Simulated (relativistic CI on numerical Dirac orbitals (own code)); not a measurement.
Level scheme of Rg¹⁰⁰⁺

Method of calculation: Dirac-Coulomb-Breit CI, separate exchange-only KLI orbitals for each configuration, a model potential for QED, unscaled Slater integrals (own radial code, finite nucleus).

Configuration list (outside the closed core [Ne]): 3s, 3p, 3d, 4s, 4p, 4d, 4f, 5s, 5p, 5d, 5f, 5g, 6s, 6p, 6d, 7s, 7p. Levels of other configurations are missing.

The lowest level is 3s 2S_1/2, with 100 % of that term; Hund's rules for 3s give 2S with J = 1/2, in agreement.

```csv
No.,Configuration,Term,J,E (eV),%,Landé g,Lifetime (s),jj configuration (%)
1,3s,2S,1/2,0.0,100,1.950,,3s (100)
2,3p,2P°,1/2,301.5,100,0.613,1.12e-11,3p1/2 (100)
3,3p,2P°,3/2,3228.2,100,1.299,7.61e-15,3p3/2 (100)
4,3d,2D,3/2,3536.2,100,0.765,1.01e-14,3d3/2 (100)
5,3d,2D,5/2,4075.2,100,1.168,4.00e-13,3d5/2 (100)
6,4s,2S,1/2,9293.3,100,1.974,1.67e-15,4s (100)
7,4p,2P°,1/2,9413.9,100,0.638,1.39e-15,4p1/2 (100)
8,4p,2P°,3/2,10605.2,100,1.314,5.66e-15,4p3/2 (100)
9,4d,2D,3/2,10721.4,100,0.780,1.80e-15,4d3/2 (100)
10,4d,2D,5/2,10954.5,100,1.182,1.39e-15,4d5/2 (100)
11,4f,2F°,5/2,11006.8,100,0.839,6.36e-16,4f5/2 (100)
12,4f,2F°,7/2,11109.5,100,1.126,6.84e-16,4f7/2 (100)
13,5s,2S,1/2,13338.3,100,1.985,2.24e-15,5s (100)
14,5p,2P°,1/2,13397.4,100,0.649,1.83e-15,5p1/2 (100)
15,5p,2P°,3/2,13991.2,100,1.322,6.58e-15,5p3/2 (100)
16,5d,2D,3/2,14047.8,100,0.787,2.32e-15,5d3/2 (100)
17,5d,2D,5/2,14167.8,100,1.189,1.90e-15,5d5/2 (100)
18,5f,2F°,5/2,14194.1,100,0.845,1.20e-15,5f5/2 (100)
19,5f,2F°,7/2,14247.2,100,1.132,1.30e-15,5f7/2 (100)
20,5g,2G,7/2,14250.5,100,0.877,2.13e-15,5g7/2 (100)
21,5g,2G,9/2,14281.5,100,1.100,2.20e-15,5g9/2 (100)
22,6s,2S,1/2,15444.6,100,1.990,3.28e-15,6s (100)
23,6p,2P°,1/2,15477.8,100,0.654,2.67e-15,6p1/2 (100)
24,6p,2P°,3/2,15814.5,100,1.325,8.63e-15,6p3/2 (100)
25,6d,2D,3/2,15846.3,100,0.791,3.30e-15,6d3/2 (100)
26,6d,2D,5/2,15915.8,100,1.192,2.81e-15,6d5/2 (100)
27,7s,2S,1/2,16676.4,100,1.994,4.82e-15,7s (100)
28,7p,2P°,1/2,16696.8,100,0.657,3.98e-15,7p1/2 (100)
29,7p,2P°,3/2,16905.5,100,1.328,1.19e-14,7p3/2 (100)
```

Energies count from the lowest computed level; ° marks odd parity; lifetimes are radiative, by E1, M1, E2, M2 decay to levels of this space only. Filled j subshells are mostly left out of the jj labels.

The mean weight of the leading LS term, summed over parents, in these 29 levels is 100 %, and that of the leading jj configuration (from the same eigenvectors) 100 %.

At this charge energies of transitions that change n are usually good to better than 1 %, and those within a shell (Δn = 0) to a few per cent.

Run time: the calculation behind this needed 1.6 s of wall time on one thread (processor not recorded).
